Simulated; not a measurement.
H5OSSi2, SMILES `O[SiH2]S[SiH2]` radical. The species carries charge 0 and has multiplicity 2.

```csv
atom,x (Å),y (Å),z (Å)
O1,1.467,-0.728,1.216
Si2,1.281,0.062,-0.207
S3,-0.310,-0.734,-1.402
Si4,-1.875,0.448,-0.571
H5,0.718,-0.759,1.814
H6,0.995,1.504,0.008
H7,2.536,-0.151,-0.953
H8,-1.656,0.637,0.896
H9,-3.155,-0.278,-0.801
```

Q: List the harmonic frequencies (cm⁻¹, unscaled) at PBE0-D4/def2-TZVP. (Best estimate.)

A: The calculation gave: 39, 127, 133, 196, 281, 490, 514, 579, 654, 679, 743, 837, 885, 907, 921, 952, 2154, 2206, 2216, 2277, 3916.

Q: Is this a minimum?

A: Yes, all 21 modes are real.

Q: Give the ideal-gas thermochemistry at 298.15 K and 1 bar (rigid rotor, harmonic oscillator; point group C1, symmetry number 1).

A: Zero-point energy 129.8 kJ/mol; H(298) − E = 151.5 kJ/mol; entropy 363.5 J/(mol·K), of which translation 167.4, rotation 113.6, vibration 76.8, electronic 5.8; G(298) − E = 43.1 kJ/mol. Modes under 100 cm⁻¹ are hindered rotations or soft bends, so the harmonic entropy is rough.

Q: Rotational constants (cm⁻¹)?

A: 0.2029, 0.06598, 0.05696.

Wall times of runs on this molecule (9 atoms): PBE0-D4/def2-TZVP relaxation, 47 s; PBE0-D4/def2-TZVP vibrational analysis, 1.7 min. They ran on 4 threads of Arm Neoverse V2. The hosts were shared, so the times are rough. The program was a development build.
